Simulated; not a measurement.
`C=C[CH2][GeH]([F])[F]`, relaxed with RKS PBE-D4/def2-SVP from a rough embedded geometry. The force threshold is 0.03 eV/Å; the program also tests the step.

Charge 0, multiplicity 1.

Start:

```xyz
12

C     1.556    0.760    0.764
C     0.489    0.084    1.146
C    -0.163   -0.871    0.233
Ge   -1.178   -0.040   -1.212
F    -1.924   -1.160   -2.220
F    -2.379    1.065   -0.480
H     1.982    1.491    1.447
H     1.904    0.714   -0.258
H     0.130    0.172    2.116
H    -0.869   -1.529    0.767
H     0.617   -1.558   -0.253
H    -0.165    0.872   -2.050
```

| step | energy (eV) | largest force (eV/Å) | largest move (Å) |
| --- | --- | --- | --- |
| 1 | -65130.2350 | 3.484 | 0.000 |
| 2 | -65130.5724 | 1.411 | 0.190 |
| 3 | -65130.6369 | 0.590 | 0.124 |
| 4 | -65130.6719 | 0.549 | 0.200 |
| 5 | -65130.6792 | 0.597 | 0.200 |
| 6 | -65130.6910 | 0.134 | 0.042 |
| 7 | -65130.6948 | 0.099 | 0.057 |
| 8 | -65130.6978 | 0.199 | 0.134 |
| 9 (rejected) | -65130.6300 | 1.164 | 0.118 |
| 10 | -65130.6993 | 0.274 | 0.059 |
| 11 | -65130.7017 | 0.078 | 0.038 |
| 12 | -65130.7020 | 0.054 | 0.033 |
| 13 | -65130.7025 | 0.041 | 0.037 |
| 14 | -65130.7027 | 0.056 | 0.026 |
| 15 | -65130.7030 | 0.037 | 0.026 |
| 16 | -65130.7032 | 0.036 | 0.024 |
| 17 | -65130.7033 | 0.032 | 0.027 |
| 18 | -65130.7033 | 0.028 | 0.015 |

End:

```xyz
12

C     1.764    0.661    0.970
C     0.497    0.209    1.002
C    -0.072   -0.838    0.094
Ge   -1.273   -0.004   -1.215
F    -2.124   -1.253   -2.107
F    -2.527    0.830   -0.314
H     2.106    1.452    1.655
H     2.508    0.249    0.267
H    -0.214    0.657    1.720
H    -0.692   -1.582    0.635
H     0.714   -1.381   -0.472
H    -0.686    0.999   -2.237
```

Hardware: 3 threads of an AMD EPYC 7R13 on a shared host and a share of an NVIDIA H100 80 GB. Wall time 18 s, peak host memory 0.81 GiB.
